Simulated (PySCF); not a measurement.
PySCF job for C₉H₉N₃, SMILES Cn1cccc1-c1ncccn1, PBE/def2-SVP. Geometry: B3LYP-D3(BJ)/def2-SVP. The structure was generated by enumeration, and PubChem lists no compound with its InChIKey, so it may never have been made. Other conformers were not sampled.

```python
import numpy as np
from pyscf import gto, scf, dft, lo
from pyscf.data import radii
from pyscf.prop.polarizability import rks as pol

mol = gto.M(
    atom='''
    C    -2.09912011   -1.51382843   -0.00000000
    N    -0.66399432   -1.74551666   -0.00000000
    C    -0.10486958   -2.99281761   -0.00000000
    C     1.27939715   -2.87596615    0.00000000
    C     1.57080912   -1.49596314   -0.00000000
    C     0.35732505   -0.80259045    0.00000000
    C     0.18149579    0.64081767    0.00000000
    N    -1.06236814    1.15822501    0.00000000
    C    -1.17444714    2.48495338    0.00000000
    C    -0.06658170    3.33114674   -0.00000000
    C     1.18190942    2.69682325   -0.00000000
    N     1.31417673    1.37806505   -0.00000000
    H    -2.60060667   -2.49124251   -0.00000001
    H    -2.40712962   -0.94123818   -0.88433799
    H    -2.40712963   -0.94123818    0.88433799
    H    -0.73754897   -3.87817404    0.00000000
    H     1.98894739   -3.70050171   -0.00000000
    H     2.54341012   -1.01199278   -0.00000000
    H    -2.19323665    2.89149297    0.00000000
    H    -0.16526718    4.41741574    0.00000000
    H     2.10835334    3.28461334   -0.00000000
    ''',
    basis='def2-SVP',
    charge=0,
    spin=0,
    symmetry=True,
    max_memory=1600,
    verbose=4,
)
mf = dft.RKS(mol, xc='pbe').density_fit(auxbasis='def2-universal-jkfit')
mf.grids.level = 3
mf.conv_tol = 1e-10
mf.max_cycle = 100
mf.kernel()
mf.analyze()

# [left out here: the lines that compute and print the populations, bond orders and multipoles]
```

It prints:

```
[...]
MO #202 (A' #143), energy= 2.86644253980541 occ= 0
MO #203 (A" #60), energy= 2.86853049207766 occ= 0
MO #204 (A' #144), energy= 2.88247250849882 occ= 0
MO #205 (A' #145), energy= 2.92609143322495 occ= 0
MO #206 (A' #146), energy= 2.98283472724572 occ= 0
MO #207 (A' #147), energy= 3.01492533717284 occ= 0
MO #208 (A' #148), energy= 3.09834928668413 occ= 0
MO #209 (A' #149), energy= 3.17234947356734 occ= 0
MO #210 (A' #150), energy= 3.26855298638638 occ= 0
MO #211 (A' #151), energy= 3.38408735444751 occ= 0
MO #212 (A' #152), energy= 3.44078177187169 occ= 0
MO #213 (A' #153), energy= 3.56584897906908 occ= 0
 ** Mulliken pop on meta-lowdin orthogonal AOs  **
 ** Mulliken pop  **
pop of  0 C 1s            1.99980
pop of  0 C 2s            1.01204
pop of  0 C 3s            0.00489
pop of  0 C 2px           0.87823
pop of  0 C 2py           1.13338
pop of  0 C 2pz           1.14925
pop of  0 C 3px           0.00676
pop of  0 C 3py           0.00619
pop of  0 C 3pz           0.00456
pop of  0 C 3dxy          0.00060
pop of  0 C 3dyz          0.00093
pop of  0 C 3dz^2         0.00141
pop of  0 C 3dxz          0.00110
pop of  0 C 3dx2-y2       0.00151
pop of  1 N 1s            1.99986
pop of  1 N 2s            1.16722
pop of  1 N 3s            0.00372
pop of  1 N 2px           1.15612
pop of  1 N 2py           1.17943
pop of  1 N 2pz           1.47961
pop of  1 N 3px           0.00225
pop of  1 N 3py           0.00323
pop of  1 N 3pz           0.00364
pop of  1 N 3dxy          0.00117
pop of  1 N 3dyz          0.00094
pop of  1 N 3dz^2         0.00130
pop of  1 N 3dxz          0.00060
pop of  1 N 3dx2-y2       0.00081
pop of  2 C 1s            1.99982
pop of  2 C 2s            0.97417
pop of  2 C 3s            0.00565
pop of  2 C 2px           1.03538
pop of  2 C 2py           0.94158
pop of  2 C 2pz           1.09243
pop of  2 C 3px           0.00662
pop of  2 C 3py           0.00802
pop of  2 C 3pz           0.00335
pop of  2 C 3dxy          0.00161
pop of  2 C 3dyz          0.00110
pop of  2 C 3dz^2         0.00134
pop of  2 C 3dxz          0.00097
pop of  2 C 3dx2-y2       0.00120
pop of  3 C 1s            1.99982
pop of  3 C 2s            0.96753
pop of  3 C 3s            0.00499
pop of  3 C 2px           1.03910
pop of  3 C 2py           1.05514
pop of  3 C 2pz           1.08359
pop of  3 C 3px           0.00693
pop of  3 C 3py           0.00633
pop of  3 C 3pz           0.00202
pop of  3 C 3dxy          0.00078
pop of  3 C 3dyz          0.00057
pop of  3 C 3dz^2         0.00125
pop of  3 C 3dxz          0.00056
pop of  3 C 3dx2-y2       0.00118
pop of  4 C 1s            1.99982
pop of  4 C 2s            0.97630
pop of  4 C 3s            0.00506
pop of  4 C 2px           1.07336
pop of  4 C 2py           1.02450
pop of  4 C 2pz           1.04106
pop of  4 C 3px           0.00637
pop of  4 C 3py           0.00819
pop of  4 C 3pz           0.00188
pop of  4 C 3dxy          0.00107
pop of  4 C 3dyz          0.00064
pop of  4 C 3dz^2         0.00122
pop of  4 C 3dxz          0.00053
pop of  4 C 3dx2-y2       0.00091
pop of  5 C 1s            1.99981
pop of  5 C 2s            0.93501
pop of  5 C 3s            0.00658
pop of  5 C 2px           0.94613
pop of  5 C 2py           0.96303
pop of  5 C 2pz           1.11803
pop of  5 C 3px           0.00759
pop of  5 C 3py           0.00576
pop of  5 C 3pz           0.00270
pop of  5 C 3dxy          0.00156
pop of  5 C 3dyz          0.00083
pop of  5 C 3dz^2         0.00133
pop of  5 C 3dxz          0.00126
pop of  5 C 3dx2-y2       0.00101
pop of  6 C 1s            1.99981
pop of  6 C 2s            0.91725
pop of  6 C 3s            0.00895
pop of  6 C 2px           0.90323
pop of  6 C 2py           0.99863
pop of  6 C 2pz           0.94802
pop of  6 C 3px           0.01510
pop of  6 C 3py           0.00543
pop of  6 C 3pz           0.00081
pop of  6 C 3dxy          0.00254
pop of  6 C 3dyz          0.00151
pop of  6 C 3dz^2         0.00120
pop of  6 C 3dxz          0.00149
pop of  6 C 3dx2-y2       0.00361
pop of  7 N 1s            1.99986
pop of  7 N 2s            1.37380
pop of  7 N 3s            0.01100
pop of  7 N 2px           1.42981
pop of  7 N 2py           1.28438
pop of  7 N 2pz           1.15822
pop of  7 N 3px           0.00734
pop of  7 N 3py           0.00725
pop of  7 N 3pz           0.00138
pop of  7 N 3dxy          0.00146
pop of  7 N 3dyz          0.00078
pop of  7 N 3dz^2         0.00193
pop of  7 N 3dxz          0.00100
pop of  7 N 3dx2-y2       0.00257
pop of  8 C 1s            1.99982
pop of  8 C 2s            0.96578
pop of  8 C 3s            0.00667
pop of  8 C 2px           1.08803
pop of  8 C 2py           0.94959
pop of  8 C 2pz           0.93146
pop of  8 C 3px           0.00803
pop of  8 C 3py           0.01295
pop of  8 C 3pz           0.00043
pop of  8 C 3dxy          0.00244
pop of  8 C 3dyz          0.00135
pop of  8 C 3dz^2         0.00114
pop of  8 C 3dxz          0.00042
pop of  8 C 3dx2-y2       0.00174
pop of  9 C 1s            1.99982
pop of  9 C 2s            0.97998
pop of  9 C 3s            0.00521
pop of  9 C 2px           1.03762
pop of  9 C 2py           1.09218
pop of  9 C 2pz           1.03278
pop of  9 C 3px           0.00774
pop of  9 C 3py           0.00600
pop of  9 C 3pz           0.00182
pop of  9 C 3dxy          0.00118
pop of  9 C 3dyz          0.00039
pop of  9 C 3dz^2         0.00114
pop of  9 C 3dxz          0.00029
pop of  9 C 3dx2-y2       0.00094
pop of  10 C 1s           1.99982
pop of  10 C 2s           0.96603
pop of  10 C 3s           0.00667
pop of  10 C 2px          1.07646
pop of  10 C 2py          0.96274
pop of  10 C 2pz          0.92623
pop of  10 C 3px          0.00929
pop of  10 C 3py          0.01172
pop of  10 C 3pz          0.00046
pop of  10 C 3dxy         0.00256
pop of  10 C 3dyz         0.00131
pop of  10 C 3dz^2        0.00113
pop of  10 C 3dxz         0.00048
pop of  10 C 3dx2-y2      0.00172
pop of  11 N 1s           1.99986
pop of  11 N 2s           1.37565
pop of  11 N 3s           0.01080
pop of  11 N 2px          1.50896
pop of  11 N 2py          1.20284
pop of  11 N 2pz          1.13695
pop of  11 N 3px          0.00710
pop of  11 N 3py          0.00777
pop of  11 N 3pz          0.00112
pop of  11 N 3dxy         0.00197
pop of  11 N 3dyz         0.00065
pop of  11 N 3dz^2        0.00198
pop of  11 N 3dxz         0.00124
pop of  11 N 3dx2-y2      0.00228
pop of  12 H 1s           0.88544
pop of  12 H 2s           0.00718
pop of  12 H 2px          0.00044
pop of  12 H 2py          0.00068
pop of  12 H 2pz          0.00009
pop of  13 H 1s           0.86675
pop of  13 H 2s           0.00963
pop of  13 H 2px          0.00019
pop of  13 H 2py          0.00056
pop of  13 H 2pz          0.00057
pop of  14 H 1s           0.86675
pop of  14 H 2s           0.00963
pop of  14 H 2px          0.00019
pop of  14 H 2py          0.00056
pop of  14 H 2pz          0.00057
pop of  15 H 1s           0.87960
pop of  15 H 2s           0.00781
pop of  15 H 2px          0.00040
pop of  15 H 2py          0.00094
pop of  15 H 2pz          0.00047
pop of  16 H 1s           0.87906
pop of  16 H 2s           0.00754
pop of  16 H 2px          0.00052
pop of  16 H 2py          0.00065
pop of  16 H 2pz          0.00034
pop of  17 H 1s           0.86531
pop of  17 H 2s           0.01003
pop of  17 H 2px          0.00089
pop of  17 H 2py          0.00056
pop of  17 H 2pz          0.00028
pop of  18 H 1s           0.88258
pop of  18 H 2s           0.00880
pop of  18 H 2px          0.00114
pop of  18 H 2py          0.00029
pop of  18 H 2pz          0.00015
pop of  19 H 1s           0.87551
pop of  19 H 2s           0.00846
pop of  19 H 2px          0.00013
pop of  19 H 2py          0.00112
pop of  19 H 2pz          0.00033
pop of  20 H 1s           0.88114
pop of  20 H 2s           0.00893
pop of  20 H 2px          0.00106
pop of  20 H 2py          0.00039
pop of  20 H 2pz          0.00014
 [note: PySCF takes these on meta-Lowdin orbitals]
 ** Mulliken atomic charges  **
charge of    0C =     -0.20066
charge of    1N =      0.00010
charge of    2C =     -0.07322
charge of    3C =     -0.16978
charge of    4C =     -0.14091
charge of    5C =      0.00937
charge of    6C =      0.19242
charge of    7N =     -0.28078
charge of    8C =      0.03015
charge of    9C =     -0.16712
charge of   10C =      0.03340
charge of   11N =     -0.25918
charge of   12H =      0.10616
charge of   13H =      0.12230
charge of   14H =      0.12230
charge of   15H =      0.11080
charge of   16H =      0.11188
charge of   17H =      0.12293
charge of   18H =      0.10704
charge of   19H =      0.11445
charge of   20H =      0.10834
Dipole moment(X, Y, Z, Debye): -1.96840,  0.70611,  0.00000
Mulliken charges [ 0.1292 -0.2004  0.0662 -0.016  -0.0364  0.1233 -0.0907 -0.1022  0.0662
 -0.0457  0.0663 -0.0791  0.0273  0.0454  0.0454  0.0038 -0.0129 -0.0129
  0.008   0.0042  0.0112] spin [0. 0. 0. 0. 0. 0. 0. 0. 0. 0. 0. 0. 0. 0. 0. 0. 0. 0. 0. 0. 0.]
lowdin charges [ 0.0241  0.0763 -0.0128 -0.0837 -0.0413 -0.046   0.0143 -0.092   0.032
 -0.086   0.0343 -0.0783  0.0281  0.0335  0.0335  0.0212  0.0278  0.0309
  0.0242  0.0343  0.0256] spin [0. 0. 0. 0. 0. 0. 0. 0. 0. 0. 0. 0. 0. 0. 0. 0. 0. 0. 0. 0. 0.]
meta_lowdin charges [-2.007e-01  1.000e-04 -7.320e-02 -1.698e-01 -1.409e-01  9.400e-03
  1.924e-01 -2.808e-01  3.020e-02 -1.671e-01  3.340e-02 -2.592e-01
  1.062e-01  1.223e-01  1.223e-01  1.108e-01  1.119e-01  1.229e-01
  1.070e-01  1.144e-01  1.083e-01] spin [0. 0. 0. 0. 0. 0. 0. 0. 0. 0. 0. 0. 0. 0. 0. 0. 0. 0. 0. 0. 0.]
IAO charges [-0.3003 -0.0232 -0.0961 -0.2085 -0.1776  0.0144  0.2156 -0.3064  0.0089
 -0.2167  0.0121 -0.2835  0.1415  0.16    0.16    0.1461  0.1484  0.1616
  0.1445  0.153   0.146 ] spin [0. 0. 0. 0. 0. 0. 0. 0. 0. 0. 0. 0. 0. 0. 0. 0. 0. 0. 0. 0. 0.]
bond order C1-N2: Mayer 0.981, Wiberg (Lowdin) 1.048
bond order N2-C3: Mayer 1.239, Wiberg (Lowdin) 1.328
bond order N2-C4: Mayer 0.051, Wiberg (Lowdin) 0.135
bond order C3-C4: Mayer 1.393, Wiberg (Lowdin) 1.500
bond order N2-C5: Mayer 0.050, Wiberg (Lowdin) 0.139
bond order C3-C5: Mayer -0.010, Wiberg (Lowdin) 0.107
bond order C4-C5: Mayer 1.332, Wiberg (Lowdin) 1.417
bond order N2-C6: Mayer 1.178, Wiberg (Lowdin) 1.223
bond order C3-C6: Mayer 0.084, Wiberg (Lowdin) 0.171
bond order C4-C6: Mayer 0.026, Wiberg (Lowdin) 0.111
bond order C5-C6: Mayer 1.422, Wiberg (Lowdin) 1.421
bond order C6-C7: Mayer 1.051, Wiberg (Lowdin) 1.155
bond order C7-N8: Mayer 1.488, Wiberg (Lowdin) 1.512
bond order C7-C9: Mayer 0.035, Wiberg (Lowdin) 0.102
bond order N8-C9: Mayer 1.524, Wiberg (Lowdin) 1.614
bond order C7-C10: Mayer 0.076, Wiberg (Lowdin) 0.103
bond order C9-C10: Mayer 1.379, Wiberg (Lowdin) 1.465
bond order C7-C11: Mayer 0.035, Wiberg (Lowdin) 0.102
bond order N8-C11: Mayer 0.073, Wiberg (Lowdin) 0.102
bond order C10-C11: Mayer 1.342, Wiberg (Lowdin) 1.431
bond order C7-N12: Mayer 1.559, Wiberg (Lowdin) 1.491
bond order C9-N12: Mayer 0.080, Wiberg (Lowdin) 0.108
bond order C11-N12: Mayer 1.566, Wiberg (Lowdin) 1.653
bond order C1-H13: Mayer 0.956, Wiberg (Lowdin) 0.954
bond order C1-H14: Mayer 0.960, Wiberg (Lowdin) 0.955
bond order C1-H15: Mayer 0.960, Wiberg (Lowdin) 0.955
bond order C3-H16: Mayer 0.978, Wiberg (Lowdin) 0.947
bond order C4-H17: Mayer 0.997, Wiberg (Lowdin) 0.942
bond order C5-H18: Mayer 0.995, Wiberg (Lowdin) 0.937
bond order C9-H19: Mayer 0.966, Wiberg (Lowdin) 0.933
bond order C10-H20: Mayer 0.959, Wiberg (Lowdin) 0.930
bond order C11-H21: Mayer 0.966, Wiberg (Lowdin) 0.933
dipole / D [-1.9684  0.7061  0.    ] traceless quadrupole (Buckingham) / D A [[ -1.633    4.0184  -0.    ]
 [  4.0184  12.857    0.    ]
 [ -0.       0.     -11.224 ]]
ESP charges [-0.4335  0.4159 -0.2379 -0.2056 -0.0834 -0.5448  1.0526 -0.6535  0.3375
 -0.5424  0.397  -0.6757  0.1323  0.1473  0.1473  0.1573  0.1528  0.1349
  0.063   0.1879  0.0511]
Isotropic polarizability 124.66452031
Polarizability anisotropy 125.940706107
```

The run converged.

Cost: around 5 core-minutes (rough).
